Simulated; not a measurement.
Values are calculated unless marked as measured or tabulated.
Species: U2+. Configuration: [Rn] 5f4.

Level of theory: scalar-relativistic Kohn-Sham, PBE, spin-polarised, spherical densities, point nucleus; open shells are filled with parallel spins first (spin-orbit coupling, left out, can overturn this in heavy ions) (a radial shooting solver on a logarithmic mesh with Libxc functionals).

Energy parts (eV):
total: -761333.61
kinetic: 896633.60
electron-nucleus: -1927650.39
Hartree: 282523.34
exchange-correlation: -12840.17

Orbitals (lengths in bohr, moments of r in powers of bohr; <r^-3> diverges for s and p1/2):
orbital	occ.	eigenvalue (eV)	<r>	<r^4>	<r^-3>
1s down	1	-116119.7	0.01363	1.951e-07	-
1s up	1	-116119.7	0.01363	1.951e-07	-
2s up	1	-21718.12	0.05726	0.00002674	-
2s down	1	-21718.11	0.05726	0.00002674	-
2p up	3	-18031.13	0.05340	0.00002441	47540
2p down	3	-18031.13	0.05340	0.00002441	47540
3s up	1	-5489.636	0.1478	0.0009437	-
3s down	1	-5489.324	0.1478	0.0009437	-
3p up	3	-4466.726	0.1521	0.001128	11530
3p down	3	-4466.402	0.1521	0.001128	11530
3d up	5	-3582.683	0.1383	0.0008713	1280
3d down	5	-3582.433	0.1383	0.0008712	1281
4s up	1	-1405.233	0.3201	0.01909	-
4s down	1	-1405.027	0.3201	0.01909	-
4p up	3	-1071.282	0.3449	0.02658	3031
4p down	3	-1071.113	0.3449	0.02658	3030
4d up	5	-736.2538	0.3580	0.03347	306.6
4d down	5	-736.0709	0.3580	0.03344	306.6
4f up	7	-381.1610	0.3547	0.03879	68.43
4f down	7	-380.8637	0.3546	0.03870	68.43
5s up	1	-319.1085	0.6677	0.3479	-
5s down	1	-318.0644	0.6666	0.3454	-
5p up	3	-216.3179	0.7529	0.5783	711.2
5p down	3	-214.8839	0.7511	0.5729	716.2
5d up	5	-108.5224	0.8873	1.215	58.13
5d down	5	-106.6438	0.8846	1.203	58.73
6s up	1	-58.9386	1.482	8.638	-
6s down	1	-56.7487	1.490	8.864	-
6p up	3	-34.7450	1.830	21.03	111.4
6p down	3	-32.9595	1.851	22.21	107.5
7s up	0	-14.4134	3.584	290.4	-
5f up	4	-14.1202	1.524	19.35	5.086
7s down	0	-13.6617	3.617	300.9	-
6d up	0	-13.3962	2.832	137.2	4.609
6d down	0	-12.3741	2.907	152.2	4.192
5f down	0	-12.1002	1.578	24.38	4.924

The highest occupied level is 5f up at -14.120 eV. The configuration is held as typed, so some empty levels lie below it. For comparison, the ionisation energy in NIST's Atomic Spectra Database is 19.8 eV (measured). In exact Kohn-Sham theory the highest level is minus the ionisation energy, but local and semilocal functionals leave it too shallow, through self-interaction and a potential that decays too fast; potentials with the right tail come closer.

Time and hardware: the run behind this took 0.41 s of wall time on one thread (processor not recorded).
